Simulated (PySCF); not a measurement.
Compound: ZrEt2(OMe)2, C6H16O2Zr (singlet state).
Structure used (PBE0-D3(BJ)/def2-SVP), in Å, numbered top down from 1:
```
atom  x, y, z in Å
Zr1   -0.1459   -0.1937    0.1750
C2     0.0377    0.4020    2.3239
C3     0.3879    1.8777    2.5082
H4     0.8334   -0.2446    2.7488
H5    -0.8816    0.1422    2.8826
H6     0.5899    2.1494    3.5601
H7     1.2893    2.1656    1.9384
H8    -0.4274    2.5345    2.1622
C9     1.8865    0.0528   -0.7238
C10    2.0370   -0.3476   -2.1896
H11    2.5836   -0.5317   -0.0888
H12    2.1745    1.1142   -0.5804
H13    3.0589   -0.1929   -2.5803
H14    1.7974   -1.4127   -2.3472
H15    1.3613    0.2310   -2.8422
O16   -1.3290    1.0551   -0.6879
C17   -2.3097    1.7764   -1.3437
H18   -2.5581    1.3229   -2.3203
H19   -1.9767    2.8131   -1.5293
H20   -3.2386    1.8231   -0.7475
O21   -0.5873   -2.0651    0.1030
C22   -1.0704   -3.3492   -0.0750
H23   -0.2580   -4.0911    0.0192
H24   -1.5254   -3.4730   -1.0743
H25   -1.8390   -3.5946    0.6795
```

Jobs on this species (25 atoms, 108 electrons) with PySCF (density fitting). Hardware of each: one thread, AMD EPYC (x86_64), on a shared host. Times come from a shared host and carry two figures at best. Peak memory is the resident size of the whole Python process, interpreter and libraries included.

```json
{"level and settings": "PBE0/pcSseg-1 (def2-TZVP on Zr)", "work": "shieldings, charges and field gradients, density and orbital grids written", "basis functions": "256", "SCF cycles": "?", "wall time": "?", "peak memory": "?"}
{"level and settings": "PBE0/def2-SVPD", "work": "10 singlets by full TDDFT, 4 Tamm–Dancoff triplets, polarisability, density and orbital grids written", "basis functions": "328", "SCF cycles": "?", "wall time": "?", "peak memory": "?"}
{"level and settings": "KT2/pcSseg-1 (def2-TZVP on Zr)", "work": "shieldings", "basis functions": "256", "SCF cycles": "17", "wall time": "3.8 min", "peak memory": "1.4 GiB"}
{"level and settings": "PBE0-D3(BJ)/def2-SVP, grid level 1", "work": "geometry optimisation from a GFN2-xTB start shaken at random", "basis functions": "223", "SCF cycles": "277", "wall time": "55 min", "peak memory": "1.4 GiB"}
```

Fill in the missing figures.

- PBE0/pcSseg-1 (def2-TZVP on Zr); shieldings, charges and field gradients, density and orbital grids written: 3.3 min, 1.4 GiB, 13 SCF cycles
- PBE0/def2-SVPD; 10 singlets by full TDDFT, 4 Tamm–Dancoff triplets, polarisability, density and orbital grids written: 5.2 min, 1.6 GiB, 14 SCF cycles

What do all jobs in the table cost together?

About 67 min; the longest takes about 82 % of that, and about 17 times as long as the shortest.
